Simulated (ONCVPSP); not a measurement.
## Plane-wave convergence, ONCV potential for Np

| Item | Value |
| --- | --- |
| Element | neptunium |
| Generator | ONCVPSP 4.0.1 |
| Type | optimised norm-conserving Vanderbilt (ONCV) |
| Functional | PBEsol |
| Relativity | scalar-relativistic |
| Frozen core | [Xe] 4f14 5d10 |
| Valence charge | 15 |
| Reference configuration | 5f4 6s2 6p6 6d1 7s1 (charge +1) |
| Partial waves | 6s+7s: rc 2.35 bohr, ncon 4, nbas 7, qcut 4.4 1/bohr, 3 projectors, debl 1.5 Ha; 6p: rc 2.35 bohr, ncon 4, nbas 8, qcut 4.6 1/bohr, 2 projectors, debl 2.2 Ha; 6d: rc 3.20 bohr, ncon 4, nbas 8, qcut 6 1/bohr, 2 projectors, debl 2.9 Ha; 5f: rc 1.55 bohr, ncon 4, nbas 8, qcut 11.9 1/bohr, 1 projector |
| Local potential | polynomial inside 1.35 bohr (lpopt 5, dvloc0 3 Ha) |
| Core correction | Teter function fitted to the true core (icmod 2), fcfact 0.45 |

Task: For each optimised wave give the share of its norm inside rc, the residual kinetic energy above qcut (Ha) and the cutoffs (Ha) for errors of 10, 1, 0.1 and 0.01 mHa per electron.

Result:

| wave | norm inside rc | residual KE | 10 mHa | 1 mHa | 0.1 mHa | 0.01 mHa |
| --- | --- | --- | --- | --- | --- | --- |
| 6s | 0.964 | 1.1e-04 | 5.4 | 7.9 | 10.0 | 22.6 |
| 7s | 0.103 | 2.0e-04 | 4.7 | 8.1 | 12.2 | 27.3 |
| s projector 3 | 0.189 | 1.3e-03 | 7.4 | 10.0 | 19.6 | 31.2 |
| 6p | 0.846 | 9.4e-05 | 3.7 | 7.6 | 11.0 | 34.4 |
| p projector 2 | 0.122 | 5.0e-04 | 4.2 | 9.4 | 23.9 | 45.8 |
| 6d | 0.664 | 2.4e-09 | 3.7 | 5.1 | 6.4 | 7.6 |
| d projector 2 | 0.143 | 9.4e-08 | 5.3 | 7.1 | 12.6 | 14.6 |
| 5f | 0.680 | 1.2e-07 | 40.9 | 49.7 | 56.5 | 62.1 |

The occupied waves need 50 Ha and 56 Ha for 1 and 0.1 mHa. Note: no bound ghost flagged; GHOST(+) flagged for s at 68.6 eV, p at 82.6 eV.

Timing: the ONCVPSP run behind this took 6.7 s of wall time on one thread (processor not recorded).
